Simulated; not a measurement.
Results of a calculation; reference values are marked as such.
All-electron atom: neutral flerovium in [Rn] 5f14 6d8 7s2 7p2 7d2 (a chosen configuration; the ground configuration is not known). Level of theory: scalar-relativistic Kohn-Sham, HCTH/407, spin-polarised, spherical densities, point nucleus; open shells are filled with parallel spins first (spin-orbit coupling, left out, can overturn this in heavy ions) (a radial shooting solver on a logarithmic mesh with Libxc functionals).

Normalised radial functions P(r) = r R(r), r in bohr:

```
   r/bohr * 6d up, o 7p up, + 7p down (the largest magnitude, 0.966, reaches the edge; | marks zero, & curves that meet)
   0.0024                             &
 0.002839                             &
 0.003359                             &
 0.004005                             &o
 0.004738                             *&
 0.005604                             *&
  0.00663                             *&
 0.007905                             *&
 0.009352                             *&
  0.01106                             * &
  0.01309                             |*&
  0.01548                             |*&
  0.01846                             |*&
  0.02184                             | &
  0.02583                             | &*
  0.03056                             | &*
  0.03614                             |&   *
   0.0431                             &     *
  0.05099                            &|      *
  0.06031                           & |      *
  0.07135                          &  |      *
   0.0844                          &  |     *
   0.1006                           & |  *
    0.119                            &|
   0.1408                        *    | &
   0.1666                     *       |  +o
   0.1971                   *         |   +o
    0.235                      *      |  &
    0.278                           * &
   0.3288                         o+  |    *
    0.389                       &     |          *
   0.4601                       o+    |             *
   0.5487                           o+|          *
   0.6491                             |  *&
   0.7678                     *       |       &
   0.9083           *                 |        +o
    1.074    *                        |     +o
    1.281  *                          +o
    1.516    *                 o+     |
    1.793         *     o+            |
    2.121           o+  *             |
    2.529          o+        *        |
    2.992           &            *    |
    3.539            +  o           * |
    4.186                 + o        *|
    4.952                       o +   *
    5.905                          o +*
    6.985                            o&
    8.263                            o&
    9.775                             &
    11.56                             &
    13.79                             &
    16.31                             &
    19.29                             &
```

6d up: eigenvalue -31.012 eV, 3 radial nodes at r = 0.116, 0.293, 0.680 bohr, <r> = 1.46 bohr, 90 % of the charge inside 2.14 bohr. 7p up: eigenvalue -10.149 eV, 5 radial nodes at r = 0.0441, 0.125, 0.277, 0.576, 1.30 bohr, <r> = 2.84 bohr, 90 % of the charge inside 4.13 bohr. 7p down (empty): eigenvalue -9.086 eV, 5 radial nodes at r = 0.0441, 0.125, 0.277, 0.576, 1.30 bohr, <r> = 2.91 bohr, 90 % of the charge inside 4.05 bohr.

Run time: the calculation behind this needed 0.65 s of wall time on one thread of Arm Neoverse V2. The host was shared with other jobs, which can slow a run.
